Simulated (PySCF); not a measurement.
H3O, SMILES [OH3+], charge +1. Heavy atoms are numbered as in [OH3+:1]. Hydrogens are named by the atom that carries them.

Coordinates come from a PBE0-D3(BJ)/def2-TZVPD optimisation. The isomer is the one that the SMILES or the coordinates give; other isomers of the formula were not compared.

These are HF/def2-TZVPD in PySCF values and carry that method's errors.

ESP charges are fitted to the potential on shells at 1.4 to 2.0 van der Waals radii. Atomic charges (e), one atom of each kind:

```json
[
 {"atom": "O1 (OH3)", "meta-Löwdin": "-0.38", "IAO": "-0.46", "ESP fit": "___"},
 {"atom": "H on O1", "meta-Löwdin": "0.46", "IAO": "0.49", "ESP fit": "___"}
]
```

### Question
What belongs in the gaps? (An estimate is asked for; the answer gives what the named calculation found.)

### Answer

- O1 (OH3), ESP fit: -0.49
- H on O1, ESP fit: 0.50
